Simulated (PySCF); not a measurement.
## C4H3Cl3FO: g tensor and hyperfine couplings

Species: C4H3Cl3FO (doublet state).
Geometry (GFN2-xTB, Å), atoms numbered from 1 in this order:
```xyz
12
C4H3Cl3FO angstrom
O     -0.466   -0.574    2.466
C     -0.820   -0.690    1.346
C     -0.191   -0.474    0.016
C     -1.064    0.510   -0.788
F     -2.249   -0.089   -1.096
C      1.272    0.005    0.103
Cl     2.239   -1.158    1.031
Cl     1.366    1.595    0.880
Cl     1.988    0.131   -1.538
H     -0.208   -1.438   -0.508
H     -0.575    0.772   -1.731
H     -1.291    1.410   -0.209
```

The hyperfine couplings belong to this conformer and change with its torsions.

As a line formula: `O=[C][C@@H](CF)C(Cl)(Cl)Cl` [radical].

Theory: UKS B3LYP, pcH-1 on C Cl F H O, non-relativistic, mean-field spin-orbit, GIAO in PySCF. The structure is a single GFN2-xTB conformer in the gas phase; no vibrational or solvent corrections. The geometry wasn't refined by DFT: couplings that depend on bond lengths, twists or pyramidal angles can differ widely from those at the functional's own minimum. No stability test was run, so a lower SCF solution isn't excluded.

```json
{"g1, g2, g3": "1.99505, 2.00189, 2.00450", "g_iso": "2.00048", "Form of g": "rhombic: the two nearest values differ by 28 % of g3 − g1", "⟨S²⟩": "0.7528 (exact 0.7500)"}
```

Hyperfine couplings atom by atom, in G; T1 to T3 are the principal values of the dipolar part; ρ(0) is the spin density at the nucleus (MHz turned into gauss with g_iso; 10 G = 1 mT):

| atom | isotope | a_iso | of which spin–orbit | T1 | T2 | T3 | Mulliken spin population | ρ(0) (bohr⁻³) |
| --- | --- | --- | --- | --- | --- | --- | --- | --- |
| O1 | 17O | -13.7 | 0.1 | -39.7 | 18.4 | 21.2 | 0.25 | 0.0641 |
| C2 | 13C | 135.1 | -0.2 | -18.0 | -17.0 | 35.0 | 0.65 | 0.3369 |
| C3 | 13C | 49.6 | 0.0 | -4.5 | -4.1 | 8.6 | 0.05 | 0.1236 |
| C4 | 13C | 0.1 | 0.0 | -0.4 | -0.2 | 0.6 | 0.00 | 0.0001 |
| F5 | 19F | 5.0 | 0.0 | -2.9 | -2.3 | 5.2 | 0.00 | 0.0033 |
| C6 | 13C | 24.6 | 0.0 | -1.7 | -1.3 | 3.0 | 0.03 | 0.0614 |
| Cl7 | 35Cl | -0.1 | 0.0 | -0.2 | 0.0 | 0.2 | 0.00 | -0.0008 |
| Cl8 | 35Cl | 0.0 | 0.0 | -0.2 | 0.0 | 0.2 | 0.00 | -0.0002 |
| Cl9 | 35Cl | 3.9 | 0.0 | -2.3 | -2.1 | 4.4 | 0.03 | 0.0244 |
| H10 | 1H | -1.8 | 0.0 | -3.1 | -1.8 | 4.9 | 0.00 | -0.0011 |
| H11 | 1H | -0.4 | 0.0 | -0.7 | -0.5 | 1.2 | 0.00 | -0.0003 |
| H12 | 1H | 0.1 | 0.0 | -1.3 | -0.9 | 2.2 | 0.00 | 0.0001 |

The Mulliken spin populations are largest on C2 (+0.65) and O1 (+0.25).

Axes: g1 points within 15° of the O1–C2 bond.

Under fast tumbling the dipolar parts average out, and these isotropic splittings remain: 1 × 19F (F5, I = 1/2, 2 lines) with 0.50 mT, 1 × 1H (H10, I = 1/2, 2 lines) with 0.18 mT, 3 × 35Cl (Cl7/Cl8/Cl9, I = 3/2, 10 lines) with 0.12 mT and 1 × 1H (H11, I = 1/2, 2 lines) with 0.04 mT.

Means are taken over nuclei equivalent by connectivity, which assumes that they swap fast. The three 35Cl nuclei of mean +3.5 MHz run from -0.4 to 10.8 MHz in the frozen geometry.

Main isotope only: 35Cl (natural samples also hold 24 % 37Cl, magnetic too, which adds its own pattern).

The 17O coupling of O1 (-38.5 MHz) shows only in satellite lines or after enrichment, since that isotope makes up about 0.038 % of natural oxygen.

The 13C coupling of C2 (378.3 MHz) shows only in satellite lines or after enrichment, since that isotope makes up about 1.07 % of natural carbon.

Examples of negative spin density at the nucleus (bohr⁻³): H10 (-0.0011).

Run time: the PySCF run behind this (12 atoms in its input) took 2.1 min of wall time on one thread of Arm Neoverse V2, with a peak memory of 1.1 GiB. The host was shared with other jobs, which can slow a run.
